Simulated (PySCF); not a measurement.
Ga2(mu-H)2(H)4 (Ga2H6), SMILES [GaH3].[GaH3] (of the two monomers; the molecule is their bridged dimer), neutral, multiplicity 1.

Geometry optimised at r2SCAN-D4/def2-TZVP. The isomer is the one that the SMILES or the coordinates give; other isomers of the formula were not compared.

Level of theory: r2SCAN/def2-TZVPD run with PySCF.

Gas-phase values at a fixed geometry.

```
Property                                                                                                       Result
---------------------------------------------------------------------------------------------  ----------------------
total energy                                                                                      -3853.26113 hartree
point group                                                                                                       D2h
highest occupied level                                                                                       -7.77 eV
lowest empty level                                                                                           -1.68 eV
orbital gap                                                                                                   6.09 eV
dipole moment                                                                                               0.000 e·Å
quadrupole, principal values (traceless, Buckingham form, about the centre of nuclear charge)  -3.94, -0.30, 4.23 D·Å
mean static polarisability                                                                       66.2 bohr³ (9.81 Å³)
polarisability, principal values                                                               52.5, 64.9, 81.2 bohr³
```
